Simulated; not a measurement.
Reactions of C2H6B2 (`BC(B)=C`).

Program: an electronic-structure code. Geometries: PBE0-D4/def2-TZVP. ΔE: electronic, gas phase. CBS: MP2 limit from def2 TZ/QZ plus the TZ coupled-cluster correction, frozen cores. This one scheme is used for every species. Functionals use def2-TZVPP. Scalar relativity is left out up to krypton. Each species was taken in one conformer, which may not be the lowest. Close contacts that the SMILES don't draw, and that count in the energies: H···Al 2.02 Å in `B[NH][Al]([F])[SH]`.

```json
{"reaction": "`BC(B)=C` + `CB(N)[SiH3]` → `BCB(N)[SiH3]` + `BC=C`", "CCSD(T)/CBS(def2) (kJ/mol)": "-2"}
{"reaction": "`BC(B)=C` + `[NH2][Al]([F])[SH]` → `B[NH][Al]([F])[SH]` + `BC=C`", "CCSD(T)/CBS(def2) (kJ/mol)": "-109"}
{"reaction": "`BC(B)=C` + `NCCN` → `BNCCN` + `BC=C`", "CCSD(T)/CBS(def2) (kJ/mol)": "-148"}
{"reaction": "`BC(B)=C` + `[F][Zn][CH2]Cl` → `B[CH](Cl)[Zn][F]` + `BC=C`", "CCSD(T)/CBS(def2) (kJ/mol)": "-33"}
{"reaction": "`BC(B)=C` + HCl → `BC(=C)Cl` + BH₃", "CCSD(T)/CBS(def2) (kJ/mol)": "?"}
{"reaction": "`BC(B)=C` + `CC1CC1` → `BC1(C)CC1` + `BC=C`", "CCSD(T)/CBS(def2) (kJ/mol)": "-13"}
{"reaction": "`BC(B)=C` + `FC([SiH3])S` → `BSC(F)[SiH3]` + `BC=C`", "CCSD(T)/CBS(def2) (kJ/mol)": "?"}
{"reaction": "`BC(B)=C` + `C[SiH](O)F` → `BO[SiH](C)F` + `BC=C`", "CCSD(T)/CBS(def2) (kJ/mol)": "-122"}
{"reaction": "`BC(B)=C` + H₂ → `BC=C` + BH₃", "CCSD(T)/CBS(def2) (kJ/mol)": "1"}
{"reaction": "`BC(B)=C` + `BN(C)C` → `BCN(B)C` + `BC=C`", "CCSD(T)/CBS(def2) (kJ/mol)": "?"}
```

Task: Fill in the missing values. (An estimate is asked.)

Result: Computed: `BC(B)=C` + HCl → `BC(=C)Cl` + BH₃: +72.9 kJ/mol; `BC(B)=C` + `FC([SiH3])S` → `BSC(F)[SiH3]` + `BC=C`: -81.3 kJ/mol; `BC(B)=C` + `BN(C)C` → `BCN(B)C` + `BC=C`: +20.2 kJ/mol.

Largest T1 diagnostic: 0.015, for `B[CH](Cl)[Zn][F]`.

Wall times of runs on species here (2 to 14 atoms): PBE0-D4/def2-TZVPP single point (22 runs), 0.05 to 6 s each; PBE0-D4/def2-TZVP relaxation (22 runs), 0.15 to 91 s each; CCSD(T)/def2-TZVPP single point (20 runs), 0.1 s to 12 min each; PBE0-D4/def2-TZVP vibrational analysis (17 runs), 0.15 s to 5 min each. They ran on 2 to 4 threads of various AMD EPYC, Arm Neoverse and Intel Xeon processors (where recorded). Some hosts were shared, so the times are rough. The program was a development build.
